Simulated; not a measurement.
Relaxations of different proposals for one formula. [GeH3]+. Multiplicity 1 throughout.

Atoms are numbered as in this geometry, which each start damages in one way:

```xyz
4

Ge    -0.0005     0.0000     0.0002
H     -0.8879    -1.2500     0.0079
H     -0.6382     1.3943    -0.0101
H      1.5265    -0.1444     0.0019
```
Charge +1, spin multiplicity 1.

The numbers are results of PBE-D3(BJ)/def2-TZVP, restricted as run, not measurements.

```
                            start  first stationary point  final structure  point group  ΔE (kcal/mol)
-  ------------------------------  ----------------------  ---------------  -----------  -------------
A  bond Ge1-H4 stretched by 1.4 A                 minimum       same bonds          D3h            0.0
B  bond Ge1-H2 stretched by 0.9 A                 minimum       same bonds          D3h            0.0
C  all coordinates scaled by 1.25                 minimum       same bonds          D3h            0.0
D  all coordinates scaled by 0.88                 minimum       same bonds          D3h            0.0
```

ΔE is the electronic energy of the final structure above the lowest one found. Bonds are judged by distance (1.2 times the sum of covalent radii, 1.32 for bridging hydrogen, 1.5 where pieces are held stiffly; atoms across a flat four-ring of two O, N, S or halogen bridges, and doubly bridged s-block atoms, are not joined). An optimiser finds the nearest stationary point, so a lower structure may exist.
